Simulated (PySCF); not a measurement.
(1E)-1-bromobuta-1,3-diene (C4H5Br), SMILES C(/Br)=C\C=C. Heavy atoms are numbered as in [CH2:1]=[CH:2]/[CH:3]=[CH:4]/[Br:5]. Hydrogens are named by the atom that carries them.

Coordinates come from a B3LYP-D3(BJ)/def2-SVP optimisation. Other conformers were not sampled.

All values below come from CAM-B3LYP/def2-TZVP (PySCF).

ESP charges are fitted to the potential on shells at 1.4 to 2.0 van der Waals radii. Atomic charges (e), one atom of each kind:

```
atom      Mulliken  ESP fit    IAO  Löwdin  meta-Löwdin
--------  --------  -------  -----  ------  -----------
C1 (CH2)     -0.29    -0.51  -0.30   -0.20        -0.25
C2 (CH)      -0.08    -0.05  -0.13   -0.19        -0.09
C3 (CH)      -0.10     0.01  -0.13   -0.19        -0.10
C4 (CH)      -0.14    -0.32  -0.21   -0.41        -0.15
Br5          -0.04    -0.05   0.01    0.31        -0.03
H on C1       0.12     0.21   0.15    0.13         0.12
H on C2       0.12     0.14   0.14    0.15         0.11
H on C3       0.13     0.15   0.16    0.15         0.13
H on C4       0.15     0.23   0.16    0.13         0.13
```

Computed Mayer and Wiberg (Löwdin basis) orders of the bonds:
```tsv
bond	Mayer	Wiberg
C1–C2	1.83	2.11
C2–C3	1.02	1.30
C3–C4	1.84	2.03
C4–Br5	1.10	1.64
```
